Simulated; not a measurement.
System: BNH2, charge 0, multiplicity 3. 
Geometry from a B3LYP-D3(BJ)/def2-TZVP optimisation:
```
N
H 1 1.0139
B 1 1.3790 2 138.96
H 3 1.2126 1 113.47 2 -12.85
```
Charge 0, spin multiplicity 3.

Basis-set convergence of Hartree-Fock and MP2 correlation energies (hartree) with the program. Cores are frozen in MP2, double hybrids, RPA and coupled cluster. Open shells: UHF or UKS. Spin-orbit coupling is left out. No relativistic terms.

```json
[
 {"basis": "def2-SVP", "functions": "38", "E(HF)": "-80.12624", "E(corr, MP2)": "-0.19653"},
 {"basis": "def2-TZVPP", "functions": "90", "E(HF)": "-80.22130", "E(corr, MP2)": "-0.24612"},
 {"basis": "def2-QZVPP", "functions": "174", "E(HF)": "-80.22525", "E(corr, MP2)": "-0.26468"}
]
```

Problem. Extrapolate the correlation energy of the two largest sets (X = 3 and 4) as X^-3.

Solution. E(corr) = (64·(-0.26468) - 27·(-0.24612))/37 = -0.2782 Eh, an estimate of the basis-set limit. The largest set recovers 95.1 % of it.
